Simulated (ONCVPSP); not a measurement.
**How hard is this Lu (Z = 71) ONCV potential?**

- Element: lutetium
- Generator: ONCVPSP 4.0.1
- Type: optimised norm-conserving Vanderbilt (ONCV)
- Functional: LDA (Perdew-Zunger)
- Relativity: scalar-relativistic
- Frozen core: [Kr] 4d10
- Valence charge: 25
- Reference configuration: 4f14 5s2 5p6 5d1 6s2
- Partial waves: 5s+6s: rc 2.15 bohr, ncon 5, nbas 9, qcut 6.4 1/bohr, 2 projectors; 5p: rc 2.00 bohr, ncon 4, nbas 9, qcut 7.2 1/bohr, 2 projectors, debl 2.8 Ha; 5d: rc 3.25 bohr, ncon 4, nbas 8, qcut 5.1 1/bohr, 2 projectors, debl 3 Ha; 4f: rc 1.25 bohr, ncon 4, nbas 9, qcut 14.4 1/bohr, local
- Local potential: the f channel
- Core correction: Teter function, fcfact 6, rcfact 1.45

Problem. For each optimised wave give the share of its norm inside rc, the residual kinetic energy above qcut (Ha) and the cutoffs (Ha) for errors of 10, 1, 0.1 and 0.01 mHa per electron.

Solution.

```tsv
wave	norm inside rc	residual KE	10 mHa	1 mHa	0.1 mHa	0.01 mHa
5s	0.981	2.7e-06	10.1	13.9	16.7	19.2
6s	0.098	2.3e-06	4.4	12.6	16.1	18.9
5p	0.886	1.2e-07	6.9	9.5	17.6	21.2
p projector 2	0.133	1.5e-06	7.0	15.0	20.2	23.4
5d	0.686	4.0e-08	5.9	7.9	9.4	10.7
d projector 2	0.172	5.8e-06	8.7	10.5	11.7	13.4
4f	0.901	8.0e-06	77.7	87.4	95.0	103.6
```

The occupied waves need 87 Ha and 95 Ha for 1 and 0.1 mHa. Note: ghosts flagged at negative energy: s at -365.2 eV, p at -55.9 eV; GHOST(+) flagged for d at 202.6 eV. A true bound ghost makes a file unfit for plane-wave use. 2 of 4 tests not solved or not reliable.

Cost: the ONCVPSP run behind this needed 3.9 s on one thread (processor not recorded).
